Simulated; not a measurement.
Born–Oppenheimer molecular dynamics of CH₇Al₂ClFNSi (14 atoms, charge 0, multiplicity 1). It starts from a relaxed structure.

Level of theory: RKS B3LYP-D4/STO-3G.

```yaml
ensemble: NVT, Langevin thermostat
time_step: 0.5 fs
steps_asked: 100
set_temperature: 700 K
friction: 0.01 /fs
seed: 633124
```

Frames 0.5 fs apart, positions in Å, forces in eV/Å.

Velocities at 35.0 fs (Å/ps):

```
C 1.04 8.29 0.89
Si -3.53 -3.36 7.36
N 2.09 5.57 -8.51
Al 2.56 1.77 0.05
Al -6.59 -3.80 1.07
F 2.70 -5.85 -4.48
Cl -1.07 1.94 2.35
H 0.14 -11.28 -3.15
H -14.50 10.03 -32.34
H 22.65 -4.38 -20.72
H 19.93 -9.66 13.62
H -32.58 -7.24 47.89
H -24.43 -4.90 -19.66
H 49.73 -19.03 -2.84
```

```xyz
14
Properties=species:S:1:pos:R:3:forces:R:3 time_fs=35.0 energy_less_start_eV=0.643 T=527
C 0.667 -1.501 -1.472 -1.45 0.81 -1.06
Si -0.367 -0.262 -0.385 1.28 0.45 -1.87
N 0.021 -0.230 1.286 0.37 -0.40 2.21
Al -0.706 0.564 2.727 -0.90 0.18 -1.93
Al 0.150 1.787 -1.422 0.48 -0.05 1.10
F 0.793 1.973 -2.902 -0.21 0.06 -0.17
Cl 0.800 3.373 -0.114 -0.41 -0.47 -0.46
H 1.570 -1.934 -1.014 -0.09 0.15 -0.23
H -0.033 -2.307 -1.810 0.76 0.23 0.57
H 0.894 -0.949 -2.441 0.40 -0.78 1.28
H -1.681 -0.720 -0.589 -1.37 -0.12 -0.12
H 0.818 -0.896 1.488 -0.34 0.65 0.04
H -2.096 1.255 2.516 1.25 -0.57 0.16
H 0.062 0.526 3.984 0.23 -0.13 0.48
14
Properties=species:S:1:pos:R:3:forces:R:3 time_fs=35.5 energy_less_start_eV=0.703 T=516
C 0.667 -1.497 -1.472 -1.41 0.59 -1.37
Si -0.369 -0.264 -0.382 1.52 0.52 -2.01
N 0.022 -0.227 1.282 0.26 -0.27 2.53
Al -0.705 0.565 2.727 -0.89 0.22 -1.79
Al 0.146 1.785 -1.422 0.55 0.00 0.98
F 0.794 1.970 -2.905 -0.28 0.05 -0.02
Cl 0.800 3.375 -0.113 -0.42 -0.51 -0.49
H 1.571 -1.940 -1.016 -0.22 0.18 -0.26
H -0.039 -2.300 -1.827 0.91 0.37 0.72
H 0.905 -0.952 -2.449 0.33 -0.77 1.48
H -1.673 -0.725 -0.582 -1.60 -0.20 -0.16
H 0.801 -0.898 1.512 -0.20 0.54 -0.10
H -2.107 1.252 2.507 1.41 -0.62 0.23
H 0.088 0.516 3.984 0.03 -0.10 0.24
14
Properties=species:S:1:pos:R:3:forces:R:3 time_fs=36.0 energy_less_start_eV=0.759 T=497
C 0.667 -1.492 -1.472 -1.32 0.39 -1.57
Si -0.370 -0.266 -0.379 1.64 0.55 -2.14
N 0.023 -0.224 1.279 0.15 -0.15 2.80
Al -0.703 0.567 2.726 -0.85 0.26 -1.62
Al 0.143 1.783 -1.421 0.63 0.06 0.86
F 0.795 1.967 -2.907 -0.35 0.03 0.14
Cl 0.799 3.376 -0.112 -0.44 -0.55 -0.52
H 1.571 -1.946 -1.021 -0.33 0.21 -0.25
H -0.044 -2.293 -1.842 0.98 0.44 0.83
H 0.917 -0.956 -2.454 0.27 -0.70 1.59
H -1.669 -0.732 -0.574 -1.71 -0.25 -0.18
H 0.785 -0.899 1.537 -0.05 0.41 -0.22
H -2.117 1.248 2.499 1.55 -0.65 0.30
H 0.113 0.507 3.984 -0.18 -0.07 -0.02
14
Properties=species:S:1:pos:R:3:forces:R:3 time_fs=36.5 energy_less_start_eV=0.805 T=428
C 0.667 -1.488 -1.472 -1.26 0.23 -1.68
Si -0.371 -0.267 -0.376 1.66 0.56 -2.26
N 0.024 -0.220 1.276 0.06 -0.03 3.02
Al -0.702 0.568 2.726 -0.77 0.27 -1.46
Al 0.140 1.781 -1.420 0.70 0.11 0.73
F 0.796 1.964 -2.909 -0.41 0.01 0.29
Cl 0.798 3.377 -0.110 -0.45 -0.58 -0.55
H 1.569 -1.951 -1.026 -0.38 0.22 -0.21
H -0.047 -2.283 -1.854 1.01 0.46 0.89
H 0.930 -0.962 -2.456 0.22 -0.59 1.60
H -1.669 -0.739 -0.566 -1.72 -0.26 -0.19
H 0.770 -0.899 1.559 0.08 0.29 -0.32
H -2.124 1.242 2.492 1.63 -0.66 0.36
H 0.138 0.499 3.985 -0.38 -0.03 -0.25
14
Properties=species:S:1:pos:R:3:forces:R:3 time_fs=37.0 energy_less_start_eV=0.834 T=416
C 0.666 -1.484 -1.474 -1.19 0.10 -1.68
Si -0.372 -0.269 -0.374 1.58 0.54 -2.37
N 0.025 -0.217 1.274 -0.05 0.11 3.19
Al -0.700 0.570 2.725 -0.62 0.24 -1.29
Al 0.137 1.779 -1.418 0.77 0.16 0.60
F 0.797 1.961 -2.911 -0.48 -0.01 0.45
Cl 0.797 3.378 -0.109 -0.47 -0.61 -0.57
H 1.565 -1.956 -1.031 -0.39 0.20 -0.15
H -0.049 -2.272 -1.863 0.98 0.42 0.92
H 0.943 -0.969 -2.455 0.18 -0.44 1.54
H -1.672 -0.747 -0.559 -1.63 -0.23 -0.19
H 0.755 -0.898 1.578 0.24 0.15 -0.38
H -2.127 1.234 2.486 1.64 -0.63 0.41
H 0.162 0.490 3.986 -0.57 0.00 -0.47
14
Properties=species:S:1:pos:R:3:forces:R:3 time_fs=37.5 energy_less_start_eV=0.850 T=428
C 0.665 -1.479 -1.475 -1.15 -0.01 -1.60
Si -0.374 -0.270 -0.371 1.41 0.48 -2.45
N 0.026 -0.214 1.272 -0.18 0.27 3.28
Al -0.699 0.572 2.725 -0.43 0.19 -1.12
Al 0.134 1.778 -1.417 0.85 0.21 0.46
F 0.798 1.957 -2.913 -0.55 -0.02 0.60
Cl 0.797 3.379 -0.108 -0.48 -0.64 -0.59
H 1.558 -1.962 -1.038 -0.34 0.17 -0.04
H -0.049 -2.261 -1.871 0.89 0.34 0.91
H 0.956 -0.977 -2.451 0.16 -0.25 1.38
H -1.678 -0.755 -0.550 -1.45 -0.17 -0.17
H 0.740 -0.895 1.597 0.43 -0.03 -0.43
H -2.126 1.224 2.480 1.58 -0.57 0.44
H 0.183 0.481 3.987 -0.75 0.04 -0.66
14
Properties=species:S:1:pos:R:3:forces:R:3 time_fs=38.0 energy_less_start_eV=0.855 T=459
C 0.665 -1.474 -1.476 -1.08 -0.07 -1.40
Si -0.375 -0.272 -0.369 1.14 0.37 -2.52
N 0.028 -0.211 1.271 -0.32 0.45 3.31
Al -0.698 0.574 2.724 -0.22 0.11 -0.98
Al 0.130 1.776 -1.415 0.92 0.24 0.33
F 0.799 1.954 -2.915 -0.61 -0.04 0.74
Cl 0.796 3.380 -0.107 -0.49 -0.66 -0.60
H 1.551 -1.967 -1.046 -0.26 0.12 0.08
H -0.046 -2.248 -1.879 0.73 0.19 0.85
H 0.970 -0.984 -2.443 0.17 -0.02 1.12
H -1.688 -0.766 -0.541 -1.16 -0.08 -0.15
H 0.726 -0.891 1.616 0.62 -0.22 -0.45
H -2.120 1.213 2.475 1.47 -0.49 0.47
H 0.203 0.471 3.986 -0.90 0.08 -0.80
14
Properties=species:S:1:pos:R:3:forces:R:3 time_fs=38.5 energy_less_start_eV=0.856 T=452
C 0.664 -1.470 -1.478 -0.94 -0.09 -1.08
Si -0.376 -0.273 -0.367 0.81 0.24 -2.58
N 0.029 -0.208 1.271 -0.46 0.62 3.31
Al -0.696 0.575 2.723 0.03 0.01 -0.86
Al 0.127 1.775 -1.413 0.98 0.28 0.21
F 0.799 1.950 -2.917 -0.68 -0.05 0.88
Cl 0.795 3.380 -0.107 -0.50 -0.68 -0.62
H 1.545 -1.974 -1.054 -0.21 0.09 0.20
H -0.040 -2.233 -1.885 0.48 -0.03 0.74
H 0.985 -0.991 -2.433 0.19 0.23 0.81
H -1.701 -0.776 -0.534 -0.80 0.05 -0.12
H 0.711 -0.887 1.633 0.82 -0.42 -0.46
H -2.110 1.200 2.471 1.27 -0.37 0.47
H 0.220 0.461 3.983 -1.01 0.12 -0.90
14
Properties=species:S:1:pos:R:3:forces:R:3 time_fs=39.0 energy_less_start_eV=0.862 T=450
C 0.663 -1.466 -1.480 -0.75 -0.11 -0.68
Si -0.377 -0.274 -0.365 0.45 0.10 -2.63
N 0.029 -0.205 1.270 -0.54 0.74 3.28
Al -0.694 0.577 2.721 0.32 -0.12 -0.76
Al 0.123 1.774 -1.412 1.04 0.31 0.10
F 0.800 1.947 -2.918 -0.73 -0.06 1.00
Cl 0.794 3.381 -0.107 -0.51 -0.70 -0.63
H 1.539 -1.980 -1.061 -0.18 0.07 0.32
H -0.033 -2.220 -1.890 0.21 -0.27 0.59
H 1.001 -0.996 -2.420 0.24 0.49 0.44
H -1.717 -0.787 -0.528 -0.41 0.18 -0.09
H 0.698 -0.884 1.648 0.95 -0.57 -0.48
H -2.097 1.186 2.470 1.00 -0.22 0.46
H 0.234 0.450 3.976 -1.08 0.15 -0.93
14
Properties=species:S:1:pos:R:3:forces:R:3 time_fs=39.5 energy_less_start_eV=0.877 T=464
C 0.663 -1.462 -1.482 -0.50 -0.12 -0.17
Si -0.379 -0.276 -0.364 0.07 -0.05 -2.64
N 0.031 -0.201 1.270 -0.55 0.77 3.24
Al -0.693 0.580 2.720 0.62 -0.26 -0.69
Al 0.119 1.772 -1.410 1.10 0.35 -0.01
F 0.799 1.943 -2.920 -0.79 -0.07 1.12
Cl 0.793 3.382 -0.106 -0.52 -0.72 -0.64
H 1.534 -1.985 -1.066 -0.20 0.07 0.41
H -0.025 -2.207 -1.893 -0.10 -0.53 0.41
H 1.018 -1.001 -2.406 0.29 0.75 0.04
H -1.735 -0.799 -0.522 0.00 0.32 -0.06
H 0.687 -0.883 1.662 1.00 -0.63 -0.52
H -2.083 1.173 2.471 0.68 -0.06 0.43
H 0.244 0.439 3.967 -1.11 0.18 -0.91
14
Properties=species:S:1:pos:R:3:forces:R:3 time_fs=40.0 energy_less_start_eV=0.906 T=444
C 0.662 -1.458 -1.484 -0.26 -0.13 0.39
Si -0.380 -0.277 -0.364 -0.27 -0.18 -2.62
N 0.032 -0.197 1.271 -0.49 0.72 3.20
Al -0.692 0.582 2.718 0.94 -0.42 -0.64
Al 0.116 1.771 -1.408 1.16 0.39 -0.13
F 0.799 1.940 -2.921 -0.84 -0.08 1.24
Cl 0.792 3.382 -0.106 -0.53 -0.74 -0.65
H 1.527 -1.990 -1.068 -0.21 0.07 0.49
H -0.016 -2.195 -1.895 -0.42 -0.80 0.19
H 1.035 -1.004 -2.390 0.37 1.00 -0.38
H -1.753 -0.809 -0.516 0.37 0.45 -0.03
H 0.679 -0.884 1.675 0.96 -0.61 -0.60
H -2.067 1.160 2.474 0.33 0.12 0.38
H 0.252 0.427 3.956 -1.11 0.21 -0.86
14
Properties=species:S:1:pos:R:3:forces:R:3 time_fs=40.5 energy_less_start_eV=0.944 T=442
C 0.661 -1.453 -1.486 -0.08 -0.15 0.92
Si -0.382 -0.278 -0.363 -0.55 -0.28 -2.57
N 0.034 -0.192 1.271 -0.35 0.57 3.18
Al -0.690 0.584 2.717 1.27 -0.59 -0.60
Al 0.113 1.769 -1.407 1.22 0.42 -0.24
F 0.798 1.937 -2.923 -0.89 -0.09 1.35
Cl 0.791 3.382 -0.106 -0.54 -0.75 -0.66
H 1.518 -1.995 -1.068 -0.19 0.08 0.57
H -0.008 -2.186 -1.896 -0.70 -1.02 -0.03
H 1.052 -1.005 -2.375 0.46 1.20 -0.76
H -1.768 -0.818 -0.510 0.68 0.56 -0.01
H 0.674 -0.885 1.687 0.83 -0.49 -0.72
H -2.051 1.148 2.478 -0.07 0.31 0.33
H 0.258 0.414 3.945 -1.08 0.23 -0.77
```

Of the whole run (50 fs, mean temperature of the second half 476 K): The mean temperature of the second half is 32 % below the set value. A run of 0.05 ps of so small a system gives no equilibrium averages. Limits of this set-up: minimal basis.

Run time: 6 min on 1 thread of Arm Neoverse V1, with other jobs on the host, peak memory 0.13 GiB.
